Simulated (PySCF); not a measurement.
Geometry:
```json
{"atom": "Al1", "x (Å)": "0.006", "y (Å)": "-0.003", "z (Å)": "0.004"}
{"atom": "S2", "x (Å)": "1.360", "y (Å)": "0.987", "z (Å)": "-1.384"}
{"atom": "C3", "x (Å)": "2.081", "y (Å)": "-0.437", "z (Å)": "-2.283"}
{"atom": "H4", "x (Å)": "1.710", "y (Å)": "-1.403", "z (Å)": "-1.914"}
{"atom": "H5", "x (Å)": "3.172", "y (Å)": "-0.407", "z (Å)": "-2.164"}
{"atom": "H6", "x (Å)": "1.827", "y (Å)": "-0.345", "z (Å)": "-3.347"}
{"atom": "S7", "x (Å)": "-1.220", "y (Å)": "1.181", "z (Å)": "1.356"}
{"atom": "C8", "x (Å)": "-0.711", "y (Å)": "2.891", "z (Å)": "0.944"}
{"atom": "H9", "x (Å)": "-0.242", "y (Å)": "3.342", "z (Å)": "1.829"}
{"atom": "H10", "x (Å)": "-1.609", "y (Å)": "3.464", "z (Å)": "0.677"}
{"atom": "H11", "x (Å)": "-0.003", "y (Å)": "2.933", "z (Å)": "0.106"}
{"atom": "S12", "x (Å)": "-0.131", "y (Å)": "-2.176", "z (Å)": "0.041"}
{"atom": "C13", "x (Å)": "-1.378", "y (Å)": "-2.460", "z (Å)": "1.352"}
{"atom": "H14", "x (Å)": "-0.914", "y (Å)": "-3.050", "z (Å)": "2.153"}
{"atom": "H15", "x (Å)": "-2.214", "y (Å)": "-3.027", "z (Å)": "0.921"}
{"atom": "H16", "x (Å)": "-1.768", "y (Å)": "-1.526", "z (Å)": "1.778"}
```

Computed data (PySCF 2.14.0 with density-fitted response routines): NMR shieldings at B3LYP/pcSseg-1 (pcSseg-2 on Al)/GIAO, geometry from PBE0-D3(BJ)/def2-SVP. A single conformation, fast rotation and ring inversion assumed for equivalent nuclei, no solvent, no relativistic terms.

Referencing at the same level of theory: $^{13}$C and $^{1}$H vs TMS; $^{27}$Al against [Al(H2O)6]3+; $^{33}$S vs CS2.

```csv
atoms,nucleus,count,δ (ppm)
S2/S7/S12,$^{33}$S,3,?
Al1,$^{27}$Al,1,257.1
C3/C8/C13,$^{13}$C,3,?
H4/H5/H6/H9/H10/H11/H14/H15/H16,$^{1}$H,9,2.06
```

Q: Fill in the missing shifts.

A: 
- C3/C8/C13: 11.7 ppm, carbon bonded to S, 3 H
- S2/S7/S12: -165 ppm, sulfur bonded to C, Al

Shifts are as computed, not scaled to solution data. Of 1309 compounds with measured shifts, 239 miss one by over three times the rms of a fit or turn the order of signals round; such compounds aren't used in these exercises.

Cost: the B3LYP/pcSseg-1 Al:pcSseg-2 NMR shielding run behind this (16 atoms in its input) took 29 s on one thread of Arm Neoverse V1, with a peak memory of 1.1 GiB. The host was shared, so the time is rough.
